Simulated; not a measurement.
Reactions of AlH3OS (`[OH][AlH][SH]`).

Isolated molecules relaxed with PBE0-D4/def2-TZVP; ΔE leaves out vibrations. CCSD(T)/CBS adds triple-zeta CCSD(T) − MP2 to the extrapolated MP2 energy (def2 sets, frozen cores). This one scheme is used for every species. Double bonds are as drawn, so ΔE can hold a change between cis and trans. DFT in def2-TZVPP. Each species was taken in one conformer, which may not be the lowest.

```csv
reaction,r2SCAN-D4 (kJ/mol),CCSD(T)/CBS(def2) (kJ/mol)
`[OH][AlH][SH]` + `[SiH3]S` → `[SiH3][S][AlH][SH]` + H₂O,14,10
`[OH][AlH][SH]` + propane → `C[CH](C)[AlH][OH]` + H₂S,143,139
`[OH][AlH][SH]` + H₂ → `[AlH2][SH]` + H₂O,123,116
`[OH][AlH][SH]` + `[CH3][Al]([OH])[SH]` → `[SH][AlH][SH]` + `[CH3][Al]([OH])[OH]`,0,0
`[OH][AlH][SH]` + `F/C=C(\[SiH3])CF` → `[OH][Al]([SH])[CH2]F` + `F/C=C/[SiH3]`,-7,-6
`[OH][AlH][SH]` + H₂O → `[OH][AlH][OH]` + H₂S,-23,-22
`[OH][AlH][SH]` + `C#CCOCC` → `C[CH2][Al]([OH])[SH]` + `C#CCO`,-57,-58
`[OH][AlH][SH]` + CH₃NH₂ → `C[NH][AlH][SH]` + H₂O,47,43
`[OH][AlH][SH]` + HCl → `[OH][AlH][Cl]` + H₂S,-54,-54
`[OH][AlH][SH]` + `F/C=C/[SiH3]` → `[OH][AlH]/[CH]=C/F` + `[SiH3]S`,43,44
```

Largest T1 diagnostic: 0.013, for `[OH][AlH]/[CH]=C/F`.

Wall-clock times of runs on species here: PBE0-D4/def2-TZVP vibrational analysis (23 runs), 0.15 s to 5.3 min each. They ran on 2 to 4 threads of various AMD EPYC, Arm Neoverse and Intel Xeon processors (where recorded), plus one NVIDIA H100 GPU for one of the runs. Some shared hosts and GPUs; development build.
